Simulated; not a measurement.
Excited configurations of Np I: one electron is placed in a higher orbital outside [Rn] 5f4 6d1 7s1. The ground configuration is [Rn] 5f4 6d1 7s2. Method: Dirac Kohn-Sham, PBE, spin-unpolarised, spherical densities, finite nucleus; open shells fill j = l - 1/2 first; Fermi nuclear charge, rms radius 5.7436 fm; computed with a radial shooting solver on a logarithmic mesh with Libxc functionals. Excitation = E - E(ground); binding = E(ion) - E, where the ion is the core of charge +1; n* = 1/sqrt(2 binding) in atomic units, and the quantum defect is n - n*.

outer orbital  excitation (eV)  binding (eV)     n*  quantum defect  eigenvalue (eV)  <r> (bohr)
6f5/2                    5.809         0.931  3.824           2.176           -0.427       16.74
7p1/2                    2.731         4.008  1.842           5.158           -2.058       5.209
7d3/2                    5.248         1.492  3.020           3.980           -0.722       11.52
7f5/2                    6.085         0.655  4.559           2.441           -0.367       28.17

The Delta-SCF ionisation energy is 6.740 eV (NIST Atomic Spectra Database: 6.266 eV, measured). Self-interaction in the functional shifts the binding energies and quantum defects, so they are the method's values and not measured ones. Spin polarisation and multiplet splitting are left out, so open shells lie too high by an amount that depends on their filling.

Beside tabulated values, note that spin-unpolarised runs miss the spin-polarisation part of the exchange energy of open shells.

Timing: 6 timed runs behind this took 0.16 to 0.25 s of wall time each (median 0.17 s), on one thread (processor not recorded).
